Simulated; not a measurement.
Trial structure: C2H8Ge2 (intended: SMILES C=[CH][GeH2][GeH3]), force-field geometry of the drawing.

```xyz
12

C     -2.4543    -0.5541    -0.0294
C     -1.1316    -0.7102    -0.0017
Ge     0.0374     0.8163    -0.0206
Ge     2.3107     0.0716     0.0394
H     -3.1044    -1.4228    -0.0184
H     -2.8964     0.4366    -0.0631
H     -0.7027    -1.7064     0.0319
H     -0.2051     1.6361    -1.3134
H     -0.2504     1.7021     1.2183
H      2.5474    -0.7513     1.3314
H      3.2567     1.2994     0.0243
H      2.5926    -0.8173    -1.1987
```
Charge 0, spin multiplicity 1.

**Question.** What does the optimisation end at, by B3LYP (VWN5)/def2-TZVP, restricted as run?

**Answer.** After 7 energy evaluations the energy has fallen by 1.51 kcal/mol and the intended bonds are there. The end point (Cs): first-order saddle, 84i cm⁻¹. The lowest imaginary mode moves mainly H6, H7. The symmetry of the start probably held the run here.
Followed downhill from there, the structure relaxes by a further 1.57 kcal/mol and now the bonds are those of the previous point (now against before: another conformation, C–C–Ge–Ge torsions 114° against 180°). The end point (C1): minimum.

Final geometry:
```xyz
12

C     -2.2989    -0.7067     0.3708
C     -1.2746    -0.5555    -0.4634
Ge     0.0259     0.8989    -0.3420
Ge     2.2586     0.0579     0.2121
H     -2.9957    -1.5343     0.2778
H     -2.4924    -0.0126     1.1823
H     -1.1337    -1.2852    -1.2568
H      0.0983     1.6450    -1.6925
H     -0.4530     1.8870     0.7423
H      2.2551    -0.6285     1.5914
H      3.2851     1.2070     0.2439
H      2.7244    -0.9721    -0.8361
```

Bonds are judged by distance (1.2 times the sum of covalent radii, 1.32 for bridging hydrogen, 1.5 where pieces are held stiffly; atoms across a flat four-ring of two O, N, S or halogen bridges, and doubly bridged s-block atoms, are not joined).
